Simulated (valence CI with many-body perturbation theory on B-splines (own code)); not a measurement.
Cf92+: electric-dipole lines

Level of theory: valence CI with perturbative core correlation (CI+MBPT): four valence electrons over a frozen Dirac-Fock core [He], radial functions for each j: 11 s, 11 p, 9 d, 7 f, 5 g, 2 h, 1 i, with the one-electron correlation potential Σ1, the two-electron term Σ2, the three-electron term Σ3, Breit, model QED; selected CI, second order for the rest (own B-spline code, finite nucleus).

No measured spectrum was set against this ion. As an estimate, large intervals hold to a few tenths of a per cent, small ones and those within an open d or f shell to about a per cent. Among the levels kept, up to 340 cm⁻¹ of a level comes from second order outside the variational space, and about a tenth of that is noise between levels of different J, which matters for small intervals.

Lines 101 to 150 of 174 in falling wavelength, among levels below 230430 × 10³ cm⁻¹, chosen from the strongest by gf and those to the six lowest levels. Wavelengths and rates use the calculated energies. Electric multipoles are in the length gauge, E1 and E2 with the static RPA response of the core. Weak lines are less certain than strong ones. Lines between different terms over intervals too small for the method are left out, as are lines whose strength nearly cancels. The highest levels of a list are the least certain.

Levels are named by their leading jj configuration (3d3/2^4 stands for four electrons in 3d with j = 3/2), which in mixed levels can hold well under half, so a name can repeat and another be missing. Letters in brackets count levels of one name in rising energy.

| λ vac (nm) | Upper | Lower | A (s⁻¹) | S (a.u.) |
| --- | --- | --- | --- | --- |
| 0.08032 | (2s 2p1/2 2p3/2 3s) J=2 [b] | (2s 2p1/2 2p3/2^2) J=3 | 7.30e+14 | 9.33e-04 |
| 0.08029 | (2s 2p1/2 2p3/2 3s) J=1 [a] | (2s 2p1/2 2p3/2^2) J=2 [a] | 7.96e+14 | 6.10e-04 |
| 0.08025 | (2s^2 2p3/2 3s) J=2 | (2s^2 2p3/2^2) J=2 | 5.31e+14 | 6.78e-04 |
| 0.08018 | (2s^2 2p3/2 3s) J=1 | (2s^2 2p3/2^2) J=2 | 8.81e+14 | 6.72e-04 |
| 0.07230 | (2s 2p1/2^2 3d3/2) J=1 | (2s 2p1/2^2 2p3/2) J=1 | 6.57e+14 | 3.68e-04 |
| 0.07229 | (2s 2p1/2^2 3d3/2) J=2 | (2s 2p1/2^2 2p3/2) J=1 | 5.45e+13 | 5.08e-05 |
| 0.07175 | (2s 2p1/2^2 3d3/2) J=1 | (2s 2p1/2^2 2p3/2) J=2 | 1.40e+14 | 7.64e-05 |
| 0.07173 | (2s 2p1/2^2 3d3/2) J=2 | (2s 2p1/2^2 2p3/2) J=2 | 7.99e+14 | 7.27e-04 |
| 0.07171 | (2s^2 2p1/2 3d3/2) J=2 | (2s^2 2p1/2 2p3/2) J=2 | 7.56e+14 | 6.88e-04 |
| 0.07165 | (2s^2 2p1/2 3d3/2) J=2 | (2s^2 2p1/2 2p3/2) J=1 | 8.46e+13 | 7.68e-05 |
| 0.07159 | (2s^2 2p1/2 3d3/2) J=1 | (2s^2 2p1/2 2p3/2) J=2 | 1.35e+14 | 7.35e-05 |
| 0.07153 | (2s^2 2p1/2 3d3/2) J=1 | (2s^2 2p1/2 2p3/2) J=1 | 7.06e+14 | 3.82e-04 |
| 0.07147 | (2s^2 2p3/2 3d3/2) J=2 | (2s^2 2p3/2^2) J=2 | 5.74e+14 | 5.17e-04 |
| 0.07143 | (2s^2 2p3/2 3d3/2) J=3 | (2s^2 2p3/2^2) J=2 | 2.18e+14 | 2.74e-04 |
| 0.07140 | (2s^2 2p3/2 3d3/2) J=1 | (2s^2 2p3/2^2) J=2 | 9.03e+14 | 4.87e-04 |
| 0.07065 | (2s 2p1/2^2 3d5/2) J=2 | (2s 2p1/2^2 2p3/2) J=1 | 4.38e+15 | 3.81e-03 |
| 0.07023 | (2s 2p1/2^2 3p3/2) J=2 | (2s^2 2p1/2 2p3/2) J=2 | 1.27e+14 | 1.09e-04 |
| 0.07021 | (2s 2p1/2^2 3d5/2) J=3 | (2s 2p1/2^2 2p3/2) J=2 | 4.89e+15 | 5.85e-03 |
| 0.07017 | (2s 2p1/2^2 3p3/2) J=2 | (2s^2 2p1/2 2p3/2) J=1 | 1.11e+15 | 9.50e-04 |
| 0.07012 | (2s 2p1/2^2 3d5/2) J=2 | (2s 2p1/2^2 2p3/2) J=2 | 4.41e+14 | 3.75e-04 |
| 0.07011 | (2s^2 2p1/2 3d5/2) J=3 | (2s^2 2p1/2 2p3/2) J=2 | 4.90e+15 | 5.84e-03 |
| 0.07009 | (2s^2 2p1/2 3d5/2) J=2 | (2s^2 2p1/2 2p3/2) J=2 | 3.78e+14 | 3.21e-04 |
| 0.07003 | (2s^2 2p1/2 3d5/2) J=2 | (2s^2 2p1/2 2p3/2) J=1 | 3.36e+15 | 2.85e-03 |
| 0.05962 | (2s 2p1/2 2p3/2 3s) J=2 [b] | (2s 2p1/2^2 2p3/2) J=1 | 2.25e+13 | 1.18e-05 |
| 0.05948 | (2s 2p1/2 2p3/2 3s) J=2 [a] | (2s 2p1/2^2 2p3/2) J=2 | 1.06e+14 | 5.52e-05 |
| 0.05937 | (2s 2p1/2 2p3/2 3s) J=1 [b] | (2s 2p1/2^2 2p3/2) J=1 | 1.57e+14 | 4.85e-05 |
| 0.05936 | (2s 2p1/2 2p3/2 3s) J=3 | (2s 2p1/2^2 2p3/2) J=2 | 1.97e+14 | 1.42e-04 |
| 0.05936 | (2s 2p1/2 2p3/2 3s) J=0 | (2s 2p1/2^2 2p3/2) J=1 | 1.90e+14 | 1.96e-05 |
| 0.05935 | (2s 2p1/2 2p3/2 3s) J=1 [a] | (2s 2p1/2^2 2p3/2) J=2 | 1.62e+14 | 5.02e-05 |
| 0.05932 | (2s 2p1/2 2p3/2 3s) J=2 [c] | (2s 2p1/2^2 2p3/2) J=1 | 1.51e+14 | 7.77e-05 |
| 0.05932 | (2s 2p1/2 2p3/2 3s) J=1 [c] | (2s 2p1/2^2 2p3/2) J=1 | 4.07e+13 | 1.26e-05 |
| 0.05931 | (2s^2 2p1/2 3s) J=1 | (2s^2 2p1/2^2) J=0 | 1.73e+14 | 5.35e-05 |
| 0.05924 | (2s 2p1/2 2p3/2 3s) J=2 [b] | (2s 2p1/2^2 2p3/2) J=2 | 8.38e+13 | 4.30e-05 |
| 0.05906 | (2s^2 2p3/2 3s) J=2 | (2s^2 2p1/2 2p3/2) J=2 | 1.18e+14 | 5.98e-05 |
| 0.05902 | (2s^2 2p3/2 3s) J=1 | (2s^2 2p1/2 2p3/2) J=2 | 1.91e+14 | 5.81e-05 |
| 0.05902 | (2s^2 2p3/2 3s) J=2 | (2s^2 2p1/2 2p3/2) J=1 | 1.10e+14 | 5.57e-05 |
| 0.05898 | (2s^2 2p3/2 3s) J=1 | (2s^2 2p1/2 2p3/2) J=1 | 4.39e+13 | 1.33e-05 |
| 0.05775 | (2s 2p1/2 2p3/2 3p1/2) J=1 [a] | (2s^2 2p1/2 2p3/2) J=2 | 1.83e+14 | 5.23e-05 |
| 0.05771 | (2s 2p1/2 2p3/2 3p1/2) J=1 [a] | (2s^2 2p1/2 2p3/2) J=1 | 5.20e+14 | 1.48e-04 |
| 0.05768 | (2s 2p1/2 2p3/2 3p1/2) J=2 [a] | (2s^2 2p1/2 2p3/2) J=1 | 1.26e+15 | 5.96e-04 |
| 0.05766 | (2p1/2^2 2p3/2 3p1/2) J=2 | (2s 2p1/2^2 2p3/2) J=1 | 1.42e+15 | 6.72e-04 |
| 0.05766 | (2p1/2^2 2p3/2 3p1/2) J=1 | (2s 2p1/2^2 2p3/2) J=1 | 4.79e+14 | 1.36e-04 |
| 0.05765 | (2s 2p1/2 2p3/2 3p1/2) J=3 | (2s^2 2p1/2 2p3/2) J=2 | 1.84e+15 | 1.22e-03 |
| 0.05763 | (2s 2p1/2^2 3p1/2) J=1 | (2s^2 2p1/2^2) J=0 | 1.90e+15 | 5.39e-04 |
| 0.05744 | (2s 2p1/2 2p3/2 3p1/2) J=2 [b] | (2s^2 2p1/2 2p3/2) J=2 | 1.15e+15 | 5.40e-04 |
| 0.05740 | (2s 2p1/2 2p3/2 3p1/2) J=2 [b] | (2s^2 2p1/2 2p3/2) J=1 | 2.26e+14 | 1.06e-04 |
| 0.05733 | (2s 2p1/2 2p3/2 3p1/2) J=1 [b] | (2s^2 2p1/2 2p3/2) J=2 | 5.63e+14 | 1.57e-04 |
| 0.05733 | (2s 2p1/2 2p3/2 3p1/2) J=2 [c] | (2s^2 2p1/2 2p3/2) J=2 | 6.74e+14 | 3.13e-04 |
| 0.05731 | (2p1/2^2 2p3/2 3p1/2) J=2 | (2s 2p1/2^2 2p3/2) J=2 | 1.44e+15 | 6.69e-04 |
| 0.05731 | (2p1/2^2 2p3/2 3p1/2) J=1 | (2s 2p1/2^2 2p3/2) J=2 | 2.40e+15 | 6.68e-04 |

Timing: the run behind this took 3.3 min on one thread of Arm Neoverse V1. The host was shared with other jobs.
